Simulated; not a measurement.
Results of a calculation; reference values are marked as such.
Polarisability of neutral curium, [Rn] 5f7 6d1 7s2, at imaginary frequency. Level of theory: scalar-relativistic Kohn-Sham, exchange-only LDA, spin-polarised, spherical densities, finite nucleus; open shells are filled with parallel spins first (spin-orbit coupling, left out, can overturn this in heavy ions); Fermi nuclear charge, rms radius 5.8153 fm (a radial shooting solver on a logarithmic mesh with Libxc functionals). Response by self-consistent Sternheimer equations with the Hartree and adiabatic exchange-only LDA kernel, the relativistic mass of each level held fixed and spin-orbit coupling left out.

w (hartree),alpha1(iw) (bohr^3)
0.00266,144.8
0.0143,141.7
0.0360,129.6
0.0697,107.6
0.118,80.15
0.186,54.25
0.280,34.75
0.413,21.92
0.605,13.91
0.892,8.820
1.35,5.406
2.12,3.043
3.59,1.475
6.94,0.5455
17.5,0.1200

Static values: alpha1 = 144.9 bohr^3 (21.47 angstrom^3; uncoupled 290.5). C6 = 2214, triple-dipole C9 = 216800 atomic units. One-pole (London) frequency 4 C6 / (3 alpha1^2) = 0.141 hartree, against 0.067 for minus the highest occupied eigenvalue. Recommended static value: 144 bohr^3 (Schwerdtfeger and Nagle, 2023 table).

Cost: the run behind this took 4.4 s on one thread (processor not recorded).
